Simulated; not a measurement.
C15H24CrN3O3⁺, that is mer-Cr(acnac)3 with one electron fewer. Charge 1, multiplicity 3. Geometry PBE-D4/def2-SVP, that of the neutral quartet; atoms count from 1.

```tsv
atom	x (Å)	y (Å)	z (Å)
Cr1	-0.0073	-0.0234	0.0136
O2	1.2599	-1.0788	-1.0619
C3	1.0585	-1.6905	-2.1764
C4	2.2942	-2.3128	-2.7881
C5	-0.1832	-1.8143	-2.8264
C6	-1.4087	-1.2955	-2.3234
C7	-2.6896	-1.5936	-3.0743
N8	-1.4743	-0.5783	-1.2136
H9	2.0767	-2.8882	-3.7070
H10	3.0297	-1.5158	-3.0244
H11	2.7804	-2.9765	-2.0439
H12	-0.2166	-2.3798	-3.7670
H13	-2.5039	-2.1503	-4.0116
H14	-3.2240	-0.6530	-3.3249
H15	-3.3742	-2.1989	-2.4427
H16	-2.4204	-0.2925	-0.9345
O17	1.4577	0.5799	1.1898
C18	2.2013	1.6243	1.1054
C19	3.2503	1.7442	2.1896
C20	2.1065	2.6138	0.1117
C21	1.1702	2.5855	-0.9571
C22	1.1736	3.7282	-1.9519
N23	0.2958	1.6070	-1.1199
H24	3.8491	2.6704	2.1087
H25	2.7593	1.7099	3.1838
H26	3.9298	0.8678	2.1423
H27	2.8018	3.4621	0.1604
H28	1.9662	4.4680	-1.7357
H29	0.1959	4.2545	-1.9383
H30	1.3256	3.3457	-2.9830
H31	-0.3147	1.7218	-1.9371
O32	-1.3448	0.9310	1.0887
C33	-1.8963	0.5728	2.1998
C34	-2.7898	1.6232	2.8219
C35	-1.7272	-0.6669	2.8334
C36	-0.9226	-1.7280	2.3246
C37	-0.8383	-3.0174	3.1145
N38	-0.2456	-1.6237	1.1983
H39	-3.3269	1.2553	3.7159
H40	-2.1790	2.5058	3.1061
H41	-3.5245	1.9784	2.0703
H42	-2.2611	-0.8388	3.7772
H43	-1.5289	-3.0248	3.9780
H44	0.1938	-3.1646	3.4971
H45	-1.0752	-3.8877	2.4678
H46	0.3008	-2.4553	0.9442
```

Single mean-field runs in def2-TZVP are fitted with def2-universal-jkfit. The charge 1 triplet is spin-contaminated (final ⟨S²⟩ up to 2.69, 2.00 for a pure state).

Estimate the Mulliken populations of the heavy atoms from the PBE0/def2-TZVP orbitals of the program.


```json
{"atom": "Cr1", "charge (e)": "0.29", "spin (α − β)": "3.05", "d electrons": "4.39"}
{"atom": "O2", "charge (e)": "-0.38", "spin (α − β)": "-0.07", "d electrons": "–"}
{"atom": "C3", "charge (e)": "0.38", "spin (α − β)": "0.03", "d electrons": "–"}
{"atom": "C4", "charge (e)": "-0.37", "spin (α − β)": "-0.01", "d electrons": "–"}
{"atom": "C5", "charge (e)": "-0.39", "spin (α − β)": "-0.04", "d electrons": "–"}
{"atom": "C6", "charge (e)": "0.26", "spin (α − β)": "0.04", "d electrons": "–"}
{"atom": "C7", "charge (e)": "-0.42", "spin (α − β)": "0.00", "d electrons": "–"}
{"atom": "N8", "charge (e)": "-0.32", "spin (α − β)": "-0.12", "d electrons": "–"}
{"atom": "O17", "charge (e)": "-0.31", "spin (α − β)": "-0.16", "d electrons": "–"}
{"atom": "C18", "charge (e)": "0.42", "spin (α − β)": "0.06", "d electrons": "–"}
{"atom": "C19", "charge (e)": "-0.38", "spin (α − β)": "0.00", "d electrons": "–"}
{"atom": "C20", "charge (e)": "-0.33", "spin (α − β)": "-0.33", "d electrons": "–"}
{"atom": "C21", "charge (e)": "0.28", "spin (α − β)": "0.13", "d electrons": "–"}
{"atom": "C22", "charge (e)": "-0.43", "spin (α − β)": "-0.01", "d electrons": "–"}
{"atom": "N23", "charge (e)": "-0.22", "spin (α − β)": "-0.30", "d electrons": "–"}
{"atom": "O32", "charge (e)": "-0.37", "spin (α − β)": "-0.11", "d electrons": "–"}
{"atom": "C33", "charge (e)": "0.38", "spin (α − β)": "0.04", "d electrons": "–"}
{"atom": "C34", "charge (e)": "-0.38", "spin (α − β)": "-0.01", "d electrons": "–"}
{"atom": "C35", "charge (e)": "-0.36", "spin (α − β)": "-0.15", "d electrons": "–"}
{"atom": "C36", "charge (e)": "0.28", "spin (α − β)": "0.07", "d electrons": "–"}
{"atom": "C37", "charge (e)": "-0.42", "spin (α − β)": "-0.01", "d electrons": "–"}
{"atom": "N38", "charge (e)": "-0.25", "spin (α − β)": "-0.19", "d electrons": "–"}
```
Mulliken values depend strongly on the basis.

Where does the spin sit?

Summed by element: Cr 3.05, O -0.33, C -0.18, N -0.61, H 0.08, of 2 unpaired in all. Largest on single atoms: Cr1 3.05, C20 -0.33, N23 -0.30.

And the Mayer bond orders between heavy atoms (over 0.3)?

Cr1–O2 0.72 (1.97 Å); Cr1–N8 0.70 (1.99 Å); Cr1–O17 0.67 (1.97 Å); Cr1–N23 0.68 (2.01 Å); Cr1–O32 0.71 (1.96 Å); Cr1–N38 0.69 (2.01 Å); O2–C3 1.28 (1.29 Å); C3–C4 0.98 (1.51 Å); C3–C5 1.42 (1.41 Å); C5–C6 1.33 (1.42 Å); C6–C7 0.95 (1.51 Å); C6–N8 1.45 (1.32 Å); O17–C18 1.34 (1.28 Å); C18–C19 0.97 (1.51 Å); C18–C20 1.34 (1.41 Å); C20–C21 1.32 (1.42 Å); C21–C22 0.94 (1.52 Å); C21–N23 1.47 (1.32 Å); O32–C33 1.28 (1.29 Å); C33–C34 0.97 (1.51 Å); C33–C35 1.42 (1.40 Å); C35–C36 1.30 (1.43 Å); C36–C37 0.94 (1.51 Å); C36–N38 1.49 (1.32 Å).
